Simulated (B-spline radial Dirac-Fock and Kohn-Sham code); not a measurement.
What relativity does to the binding energies of Fm⁶⁷⁺

System: fermium as Fm⁶⁷⁺, configuration [Ar] 3d10 4s2 4p3.

Both columns are ΔSCF binding energies of the configuration average from a radial finite-basis atomic code: non-relativistic Hartree-Fock with a point nucleus, and Dirac-Fock with a finite nucleus and the Coulomb interaction alone, averaged over the two j levels with weights 2j+1.

```tsv
shell	Hartree-Fock (eV)	Dirac-Fock (eV)	shift (eV)	shift (%)
1s	124413.7	147333.2	+22919.53	+18.42
2s	25569.7	32084.9	+6515.22	+25.48
3s	9560.5	11380.9	+1820.41	+19.04
3d	8702.9	8746.3	+43.47	+0.50
4s	4852.1	5526.0	+673.88	+13.89
4p	4715.7	5014.1	+298.38	+6.33
```

Relativity binds 1s, 2s, 3s, 3d, 4s, 4p more strongly, among those listed most of all 2s in relative terms.

Values without a named source are computed, but for edge energies of neutral atoms, which are taken from tables.
